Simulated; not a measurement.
Gas-phase electronic energies from the program, PBE0-D4/def2-TZVP geometries. CCSD(T)/CBS is the MP2 limit (def2-TZVPP, def2-QZVPP) plus CCSD(T) − MP2 in def2-TZVPP, frozen cores. This one scheme is used for every species. DFT in def2-TZVPP. Each species was taken in one conformer, which may not be the lowest.

Consider the substitution at a C–C bond: `N=CC(O)=C[SiH3]` + `NBO` → `N=COBN` + `O/C=C/[SiH3]`.

CCSD(T)/CBS gives +1.9 kcal/mol.

**Question.** Another level gave +0.7 kcal/mol. Which?
A. CAM-B3LYP-D4/def2-TZVPP
B. PBE-QIDH/def2-TZVPP
C. MP2/def2-TZVPP
D. HF/def2-TZVPP

**Answer.** B. PBE-QIDH 0.7, CAM-B3LYP-D4 -0.5, MP2/def2-TZVPP 2.4, HF/def2-TZVPP -2.3 kcal/mol.

Largest T1 diagnostic among the species: 0.014.

Leaving LDA and LC-ωPBE aside and taking each functional with its dispersion term where it has one, the values, not all of them listed here, spread over 2.3 kcal/mol, from ωB97X-V to revPBE-D4. LDA lies −1.0 kcal/mol from PBE without D4. In def2-TZVPP, CCSD(T) changes the Hartree–Fock value by +3.9 kcal/mol (the triples alone add +0.5 kcal/mol) and MP2 changes it by +4.7 kcal/mol. At CCSD(T), def2-SVP lies −1.9 kcal/mol from the extrapolated value and def2-TZVPP −0.3 kcal/mol.

CCSD(T)/CBS has its own doubt, a few kJ/mol and more with outer-core shells, so smaller differences from it don't rank the levels.

Wall-clock times of runs on species here (7 to 13 atoms): PBE-D4/def2-TZVPP single point (4 runs), 1.2 to 3.4 s each; PBE0-D4/def2-TZVP vibrational analysis (4 runs), 55 s to 4.1 min each. They ran on 2 to 4 threads of AMD EPYC 9R45 or Arm Neoverse V1 (where recorded). Some hosts were shared with other jobs. The program was a development build.
